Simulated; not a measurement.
Program: an electronic-structure code.

Input file:

```yaml
accuracy: low
crystal:
  lattice:
    - [7.997395, 0.0, 0.0]
    - [0.0, 7.997395, 0.0]
    - [0.0, 0.0, 7.997395]
  atoms:
    - { symbol: O, position: [0.81369408, 0.14581032, 0.57632725] }
    - { symbol: C, position: [0.9025736, 0.08612683, 0.4841275] }
    - { symbol: O, position: [0.29733214, 0.79460713, 0.11747474] }
    - { symbol: C, position: [0.30637583, 0.92090789, 0.18085525] }
    - { symbol: O, position: [0.63967506, 0.85907996, 0.81427188] }
    - { symbol: C, position: [0.61667497, 0.82469995, 0.67928441] }
    - { symbol: C, position: [0.10083854, 0.55893484, 0.65683775] }
    - { symbol: C, position: [-0.00345087, 0.62838035, 0.52135142] }
    - { symbol: O, position: [-0.15638132, 0.5435279, 0.52614178] }
    - { symbol: H, position: [-0.24504179, 0.61089342, 0.46420837] }
    - { symbol: H, position: [-0.01946188, 0.7633119, 0.53911684] }
    - { symbol: H, position: [0.0644307, 0.60661144, 0.40108174] }
    - { symbol: H, position: [0.23631795, 0.58132553, 0.66252759] }
    - { symbol: H, position: [0.04670301, 0.5972327, 0.78057825] }
    - { symbol: H, position: [0.07881101, 0.42291987, 0.6491041] }
    - { symbol: C, position: [0.59912796, 0.33428346, 1.03503965] }
    - { symbol: C, position: [0.58160115, 0.38097937, 0.85289123] }
    - { symbol: O, position: [0.49622038, 0.24430539, 0.76820103] }
    - { symbol: H, position: [0.49111219, 0.27193953, 0.65137288] }
    - { symbol: H, position: [0.51443537, 0.49932655, 0.83416881] }
    - { symbol: H, position: [0.7105309, 0.39531157, 0.79457671] }
    - { symbol: H, position: [0.64526692, 0.44373954, 1.10479196] }
    - { symbol: H, position: [0.48334544, 0.29441031, 1.08582468] }
    - { symbol: H, position: [0.68077303, 0.22323464, 1.02438009] }
    - { symbol: C, position: [-0.00734519, 0.33500311, 0.08865899] }
    - { symbol: C, position: [0.16877854, 0.33566276, 0.01368319] }
    - { symbol: O, position: [0.17483956, 0.201111, -0.10101939] }
    - { symbol: H, position: [0.28717477, 0.20289564, -0.15674901] }
    - { symbol: H, position: [0.18359637, 0.45517609, -0.05382708] }
    - { symbol: H, position: [0.27166105, 0.32137836, 0.10710881] }
    - { symbol: H, position: [-0.01474436, 0.40402972, 0.20557799] }
    - { symbol: H, position: [-0.0847323, 0.41063686, 0.00021663] }
    - { symbol: H, position: [-0.05467133, 0.20284179, 0.09048545] }
basis:
  ecutwfc: 420.0
kpoints:
  mp_grid: { grid: [1, 1, 1] }
hamiltonian:
  xc: pbe
  dispersion: d3bj
scf:
  occupations: { method: fermi_dirac, width: 0.02 }
  lower_state_search: "off"
  max_iter: 71
md:
  timestep: 0.5
  n_steps: 25
  ensemble: nvt_langevin
  temperature: 30000.0
  initial_velocities: maxwell_boltzmann
  seed: 604916
  friction: 0.02
  masses: [{ species: H, mass: 2.014 }]
```

Run as:

```bash
$ dft run input.yaml --threads 1 --pin off --max-ram 3072MiB --backend cpu --events-out ev --progress --plain --runs-dir out
```

Question: Is this a sound run?

Answer: The starting temperature is far beyond what bonds survive. The program accepted the input, but its numbers aren't properties of this system. The run went to its last step.

```
md step     0: t =     0.00 fs  T = 29090.9 K  F+E_penalty+E_count = -5946.37942434 eV  E_kin = 124.089599 eV  (11 SCF iters)
[... lines left out ...]
```

Cost: the PBE-D3(BJ) dynamics run behind this (33 atoms in its input) took 2.3 min on one thread of Arm Neoverse V2, with a peak memory of 0.55 GiB. The host was shared, and the program was a development build.
